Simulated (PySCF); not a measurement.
# MP2, SCS-MP2 and SOS-MP2 from spin components

System: CH5Si, charge +1, singlet, at a GFN2-xTB geometry (a state made from the parent by changing its charge). Level: MP2/6-31G* in PySCF. Sums are taken with unrounded values, so a last digit can differ.

PySCF was given this input:
```python
from pyscf import gto, scf, mp

mol = gto.M(
    atom='''
C    -1.194763   -0.177288   -0.004768
Si    0.651730    0.095631    0.001613
H    -1.691423    0.430233   -0.767997
H    -1.453261   -1.224363   -0.198556
H    -1.643892    0.094632    0.955005
H     1.230790    1.433406    0.036333
H     1.602142   -1.009007   -0.018754
''',
    basis='6-31g*',
    charge=1,
    spin=0,
    verbose=4,
)

mf = scf.RHF(mol)
mf.kernel()

pt = mp.MP2(mf)
pt.kernel()
print('E(MP2) = %.10f' % pt.e_tot)
```

It gave an SCF energy of -329.396292 Eh, a same-spin correlation energy of -0.039691 Eh and an opposite-spin one of -0.162674 Eh.

Question: Work out the MP2, SCS-MP2 (6/5 and 1/3) and SOS-MP2 (1.3 and 0) correlation and total energies.

Answer: MP2: -0.162674 + (-0.039691) = -0.202365 Eh, total -329.598657 Eh, as the program printed. SCS-MP2: 1.2 × (-0.162674) + (-0.039691)/3 = -0.208439 Eh, total -329.604731 Eh. SOS-MP2: 1.3 × (-0.162674) = -0.211476 Eh, total -329.607768 Eh. Opposite spins carry 80 % of the MP2 correlation; same-spin pairs are already kept apart by exchange.
